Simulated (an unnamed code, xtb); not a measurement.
One start relaxed at several levels (xtb for GFN2-xTB, else the unnamed code in def2-TZVP; the unnamed code runs restricted): [Al(Me)(OiPr)]+ (intended: SMILES [CH3][Al+][O]C(C)C), every atom displaced at random, sigma 0.10 A.

```xyz
16

Al    -0.1603     1.1854     1.4722
C     -0.2360     2.3393     2.8173
H      0.9035     2.5566     3.1188
H     -0.9412     2.2018     3.3838
H     -0.4319     3.2949     2.4042
O     -0.1442    -0.0937     0.4230
C     -0.1963    -1.1065    -0.5261
C      1.2996    -1.3346    -1.0713
C     -0.8623    -0.5942    -1.9985
H     -0.6412    -2.1451    -0.1524
H      1.8038    -0.5147    -1.3521
H      1.2271    -2.4848    -1.7591
H      1.8716    -1.8300    -0.1221
H     -1.9289    -0.3474    -1.7446
H     -0.6426     0.2273    -2.2278
H     -0.9206    -1.3541    -2.6654
```
Charge +1, spin multiplicity 1.

Bonds are judged by distance (1.2 times the sum of covalent radii, 1.32 for bridging hydrogen, 1.5 where pieces are held stiffly; atoms across a flat four-ring of two O, N, S or halogen bridges, and doubly bridged s-block atoms, are not joined).

| level | first stationary point | lowering from it (kcal/mol) | final structure | point group | Al–C bonds (Å) | Al–O bonds (Å) | C–C bonds (Å) | lowest mode (cm⁻¹) | rough cost (core-s, shared machine) |
|---|---|---|---|---|---|---|---|---|---|
| GFN2-xTB | very flat minimum (lowest mode 10i cm⁻¹; its symmetry is not resolved) | 0.0 | same bonds | C1 | 1.965 | 1.606 | 1.516 | 10i | - |
| PBE | very flat minimum (lowest mode 9i cm⁻¹; its symmetry is not resolved) | 0.0 | same bonds | C1 | 1.920 | 1.614 | 1.516 | 9i | 600 |
| PBE0 | very flat minimum (lowest mode 4i cm⁻¹; its symmetry is not resolved) | 0.0 | same bonds | C1 | ? | ? | ? | 4i | 1000 |

Q: Estimate the withheld PBE0 entries.

A: 
- PBE0, Al–C bonds (Å): 1.906
- PBE0, Al–O bonds (Å): 1.597
- PBE0, C–C bonds (Å): 1.509
